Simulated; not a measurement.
trans-[VBr2(ox)2]2- (VC4Br2O8²⁻), relaxed as a doublet with UKS PBE-D4/def2-SVP, starting from the GFN2-xTB (ALPB water) geometry. Force threshold 0.03 eV/Å.

A multiply charged anion in the gas phase is held together partly by the finite basis. The highest occupied level of the charge -2 doublet lies above zero (up to 2.14 eV). The electron is either unbound and held by the finite basis, or the level is raised by self-interaction error. Another isomer (doublet) lies 0.12 eV lower at PBE0-D4/def2-TZVP; other spin states weren't run for this one.

Start:

```xyz
15

Br    0.049   -2.497    0.826
Br   -0.050    2.498   -0.827
C    -1.570   -0.737   -2.141
C    -0.016   -0.836   -2.522
C     1.571    0.740    2.141
C     0.016    0.835    2.522
O    -1.698   -0.350   -0.960
O    -2.427   -1.024   -2.965
O     0.380   -1.196   -3.615
O     0.654   -0.484   -1.510
O     1.700    0.351    0.961
O     2.425    1.030    2.967
O    -0.383    1.186    3.617
O    -0.653    0.487    1.507
V     0.001   -0.001   -0.001
```

Question: Estimate the energy that the relaxation releases and the steps that it takes.

Answer: 1.11 eV, in 9 steps; 24 s on 2 threads of AMD EPYC 7R13 on a shared host and a share (18 GiB) of an NVIDIA H100 80GB HBM3. No frequencies were taken in this run, so the end may be a saddle point.

Question: Does the start keep its bonding and symmetry?

Answer: By distances, no bond broke or formed. The bond that changes most is O10–V15, from 1.71 to 1.93 Å (atoms count from 1). Point group C2h at the start, D2h at the end, both within 0.05 Å.

Question: Predict the relaxed structure.

Answer: 
| atom | x (Å) | y (Å) | z (Å) |
| --- | --- | --- | --- |
| Br1 | 0.0479 | -2.4197 | 0.8008 |
| Br2 | -0.0464 | 2.4193 | -0.8012 |
| C3 | -1.5389 | -0.7690 | -2.2351 |
| C4 | -0.0237 | -0.8866 | -2.6765 |
| C5 | 1.5386 | 0.7694 | 2.2356 |
| C6 | 0.0232 | 0.8863 | 2.6763 |
| O7 | -1.6192 | -0.3598 | -0.9916 |
| O8 | -2.4663 | -1.0357 | -2.9879 |
| O9 | 0.3099 | -1.2505 | -3.7962 |
| O10 | 0.7658 | -0.5443 | -1.6865 |
| O11 | 1.6196 | 0.3600 | 0.9922 |
| O12 | 2.4656 | 1.0368 | 2.9885 |
| O13 | -0.3109 | 1.2502 | 3.7958 |
| O14 | -0.7658 | 0.5437 | 1.6860 |
| V15 | 0.0006 | -0.0001 | -0.0001 |
Bond lengths: 8 × C–O 1.22 to 1.31 Å; 4 × O–V 1.93 Å; 2 × Br–V 2.55 Å; 2 × C–C 1.58 Å.
